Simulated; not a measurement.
One group Y is varied and pulled off as a radical: adamantane-like cage (HSi)3(YSi)O6. Isolated molecules, 0 K electronic values unless said otherwise. Each species was relaxed from one start; no search for lower structures was made at this level. Strings in code marks are SMILES.

Level of theory: B3LYP-D3(BJ)/def2-SVP run with an electronic-structure code. All candidates: neutral, multiplicity 1. B3LYP has the VWN-RPA correlation part, as in Gaussian.

```yaml
HOMO–LUMO gap: 9.65 eV
LUMO: 0.57 eV
dipole_moment: 1.82 D
```

Problem. Name which member has these values.
A) adamantane-like cage (HSi)3(trifluoromethylSi)O6
B) adamantane-like cage (HSi)3(2,2,2-trifluoroethylSi)O6
C) adamantane-like cage (HSi)3(tert-butylSi)O6
D) adamantane-like cage (HSi)3(methylSi)O6

Solution. B, adamantane-like cage (HSi)3(2,2,2-trifluoroethylSi)O6. The others give adamantane-like cage (HSi)3(methylSi)O6: 9.72 eV, 0.91 eV, 1.20 D; adamantane-like cage (HSi)3(tert-butylSi)O6: 9.07 eV, 0.89 eV, 1.16 D; adamantane-like cage (HSi)3(trifluoromethylSi)O6: 9.60 eV, 0.30 eV, 2.25 D
